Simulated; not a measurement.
Results of a calculation; reference values are marked as such.
All-electron atom: Rh+ in [Kr] 4d7 5s1 (not the ground configuration).

Level of theory: scalar-relativistic Kohn-Sham, BLYP, spin-polarised, spherical densities, finite nucleus; open shells are filled with parallel spins first (spin-orbit coupling, left out, can overturn this in heavy ions); Fermi nuclear charge, rms radius 4.4945 fm (a radial shooting solver on a logarithmic mesh with Libxc functionals).

Energy parts (Ry):
total: -9568.52643
kinetic: 9909.90947
electron-nucleus: -23058.12259
Hartree: 3857.19993
exchange-correlation: -277.51323

Orbitals (lengths in bohr, moments of r in powers of bohr; r(max) is where P^2 peaks; r(90%) holds 90 % of the orbital's charge):
| orbital | occ. | eigenvalue (Ry) | <r^2> | r(max) | <1/r> | r(90%) |
|---|---|---|---|---|---|---|
| 1s up | 1 | -1694.408 | 0.001438 | 0.02118 | 47.05 | 0.0585 |
| 1s down | 1 | -1694.406 | 0.001438 | 0.02118 | 47.05 | 0.0585 |
| 2s up | 1 | -246.4040 | 0.02374 | 0.1198 | 10.65 | 0.219 |
| 2s down | 1 | -246.3682 | 0.02374 | 0.1198 | 10.65 | 0.219 |
| 2p up | 3 | -220.9438 | 0.01869 | 0.09574 | 10.32 | 0.201 |
| 2p down | 3 | -220.9163 | 0.01869 | 0.09574 | 10.32 | 0.201 |
| 3s up | 1 | -44.71820 | 0.1748 | 0.3514 | 3.710 | 0.576 |
| 3s down | 1 | -44.69821 | 0.1748 | 0.3515 | 3.709 | 0.576 |
| 3p up | 3 | -36.35215 | 0.1773 | 0.3446 | 3.533 | 0.589 |
| 3p down | 3 | -36.32968 | 0.1773 | 0.3447 | 3.533 | 0.589 |
| 3d up | 5 | -22.97011 | 0.1641 | 0.2912 | 3.307 | 0.589 |
| 3d down | 5 | -22.93661 | 0.1640 | 0.2913 | 3.307 | 0.588 |
| 4s up | 1 | -6.97316 | 1.083 | 0.8809 | 1.405 | 1.42 |
| 4s down | 1 | -6.81769 | 1.079 | 0.8789 | 1.410 | 1.42 |
| 4p up | 3 | -4.60711 | 1.326 | 0.9428 | 1.258 | 1.59 |
| 4p down | 3 | -4.44478 | 1.323 | 0.9406 | 1.261 | 1.59 |
| 4d up | 5 | -1.27911 | 2.629 | 1.132 | 0.9116 | 2.35 |
| 4d down | 2 | -1.11892 | 2.733 | 1.131 | 0.9038 | 2.41 |
| 5s up | 1 | -0.93145 | 8.964 | 2.423 | 0.4551 | 4.13 |
| 5s down | 0 | -0.83894 | 9.669 | 2.478 | 0.4378 | 4.31 |

The highest occupied level is 5s up at -12.673 eV. Summed over all electrons, <r^2> = 40.90 bohr^2, which gives a Langevin (diamagnetic) susceptibility term of -32.4 x 10^-6 cm^3/mol. The electron density at the nucleus is 1.239e+05 e/bohr^3 (large components only). Spin moment in Bohr magnetons: 4. The spin density at the nucleus is 19.20 e/bohr^3 (1s 0.05, 2s -0.85, 3s 0.40, 4s -1.69, 5s 21.30).

Run time: the run behind this took 0.3 s on one thread (processor not recorded).
